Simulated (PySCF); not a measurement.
C₄H₅BO₂, SMILES C=C1C=COB1O. Atoms are numbered in the order given.

```xyz
12

C     -1.4364     1.6837     0.0000
C     -0.3887     0.8383     0.0000
C      1.0444     1.1607     0.0000
C      1.7423     0.0059     0.0000
O      0.9690    -1.1398     0.0000
B     -0.3669    -0.7336     0.0000
O     -1.3909    -1.6112     0.0000
H     -1.3089     2.7719     0.0000
H     -2.4627     1.3051     0.0000
H      1.4870     2.1573     0.0000
H      2.8203    -0.1580     0.0000
H     -1.0956    -2.5319     0.0000
```

Geometry: B3LYP-D3(BJ)/def2-SVP. This is a generated structure with no PubChem entry under its InChIKey; it may be hypothetical. The values are those of a single conformer.

Level of theory: M06-2X/def2-TZVP run with PySCF.

ESP charges are fitted to the potential on shells at 1.4 to 2.0 van der Waals radii. Atomic charges (e):

```csv
atom,IAO,Mulliken,ESP fit,Löwdin,meta-Löwdin
C1,-0.26,-0.29,-0.67,-0.12,-0.21
C2,-0.15,-0.05,0.38,-0.12,-0.11
C3,-0.22,-0.21,-0.58,-0.14,-0.20
C4,0.07,0.03,0.08,-0.17,0.10
O5,-0.43,-0.34,-0.40,0.35,-0.40
B6,0.55,0.37,0.52,-0.77,0.48
O7,-0.55,-0.42,-0.69,0.21,-0.51
H8,0.15,0.13,0.25,0.13,0.12
H9,0.15,0.15,0.23,0.13,0.13
H10,0.16,0.15,0.24,0.15,0.13
H11,0.17,0.15,0.17,0.14,0.13
H12,0.38,0.34,0.46,0.22,0.36
```

Computed Mayer and Wiberg (Löwdin basis) orders of the bonds:
```csv
bond,Mayer,Wiberg
C1–C2,1.73,1.96
C2–C3,1.11,1.18
C3–C4,1.82,1.92
C4–O5,0.99,1.43
C2–B6,1.05,1.04
O5–B6,1.11,1.65
B6–O7,1.36,2.02
C1–H8,0.96,0.89
C1–H9,0.97,0.88
C3–H10,0.93,0.84
C4–H11,0.98,0.87
O7–H12,0.86,0.93
```
